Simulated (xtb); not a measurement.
Cl4Te, triplet, geometry from GFN2-xTB (a higher spin typed on purpose: for a closed-shell molecule this is an excited state). Base run: GFN1-xTB (xtb).

Here is a job for xtb.
```
$ xtb mol.xyz --gfn 1 --chrg 0 --uhf 2 --json

# file mol.xyz
5

Te    -0.00000000     0.00000000    -0.00000000
Cl     1.50529057    -1.91103356    -0.16539007
Cl     1.91460967     1.50159192     0.15746220
Cl    -1.50510087     1.91713111    -0.06769397
Cl    -1.91479936    -1.50768947     0.07562184
```

The base run was repeated with changes; each row names its change, and settings that it needs were set with it.

```csv
change,ΔE vs base (eV),SCF cycles
base,0.00,8
charge = 1; multiplicity = 4,15.20,13
charge = 0; multiplicity = 1,-0.46,8
charge = 0; multiplicity = 7,13.23,9
charge = 1; multiplicity = 2,14.01,12
charge = -1; multiplicity = 2,-10.05,8
charge = 2; multiplicity = 3,33.95,16
charge = 0; multiplicity = 5,6.31,10
```

All states are at the same geometry, so the differences are vertical. In GFN-xTB differences between charges lack an empirical shift and aren't ionisation energies, and spin states lack spin polarisation.
